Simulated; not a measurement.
Computed with an electronic-structure code on PBE0-D4/def2-TZVP structures; ΔE is electronic, products minus reactants. CCSD(T)/CBS is the MP2 limit (def2-TZVPP, def2-QZVPP) plus CCSD(T) − MP2 in def2-TZVPP, frozen cores. This one scheme is used for every species. For Se outer-core shells are correlated without core-valence functions, which leaves a few kJ/mol of doubt a bond. Scalar relativity is left out up to krypton. Each species was taken in one conformer, which may not be the lowest.

Reaction (ligand exchange at the Si–N bond): `CO[SiH](C)N` + H₂Se → `CO[SiH](C)[SeH]` + NH₃

```
          species  CCSD(T)/CBS(def2) energy (Eh)
    `CO[SiH](C)N`                     -500.56049
             H₂Se                    -2401.89790
`CO[SiH](C)[SeH]`                    -2845.95473
              NH₃                      -56.50880
```

Question: Work out ΔE.

Answer: ΔE = (-2845.95473) + (-56.50880) − (-500.56049) − (-2401.89790) = -0.00514 Eh = -0.14 eV.

Largest T1 diagnostic among the species: 0.010.

In def2-TZVPP, CCSD(T) changes the Hartree–Fock value by −0.10 eV (the triples alone add −0.03 eV) and MP2 changes it by −0.15 eV. The D4 term adds −0.04 eV with B3LYP and −0.02 eV with PBE0; it sums over pairs of atoms, weighted by their polarisabilities, and B3LYP, whose exchange is more repulsive, gets the larger term.

B3LYP here is the variant with VWN-RPA as its local correlation; programs differ in this.

Wall-clock times of runs on species here (3 to 14 atoms): PBE0-D4/def2-TZVPP single point (4 runs), 0.46 to 3.4 s each on 2 threads, plus one NVIDIA H100 GPU for 2 of the runs; PBE0-D4/def2-TZVP relaxation (4 runs), 2.4 to 47 s each on 2 threads, plus one NVIDIA H100 GPU for 2 of the runs. The processor was AMD EPYC 7R13. The hosts and some GPUs were shared, so the times are rough. The program was a development build.
